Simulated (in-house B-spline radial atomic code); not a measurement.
Binding energies in La48+

NIST's tabulated ground configuration is [He] 2s2 2p5; each binding energy is the energy of the ion with one electron taken from that subshell, relaxed, less that of the parent. Level of theory: Dirac-Hartree-Fock, average of configuration, Fermi nucleus of rms radius 4.855 fm; calculated with an all-electron radial atomic-structure program (B-spline basis). Energies include first-order Breit, QED and recoil terms.

```
subshell  X-ray name  binding energy (eV)  -ε (eV)  relaxation (eV)
      1s           K              42675.9  42836.8             18.7
      2s          L1               9646.5   9665.1              2.0
      2p        L2,3               9067.1   9081.9              2.8
```

Relaxation = -ε minus the binding energy without Breit, QED and recoil terms.

Problem. What does it cost to remove both a 2s and a 2p electron?

Solution. 18937 eV, which is 223.7 eV more than the two single binding energies together.

Problem. What does it cost to remove both a 1s and a 2p electron?

Solution. 52095 eV, which is 351.8 eV more than the two single binding energies together.

Problem. What does it cost to remove two 1s electrons?

Solution. 86413 eV, which is 1062 eV more than the two single binding energies together.

Run times: 8 timed runs behind this took 0.11 to 0.23 s of wall time each (median 0.12 s), on one thread (processor not recorded).
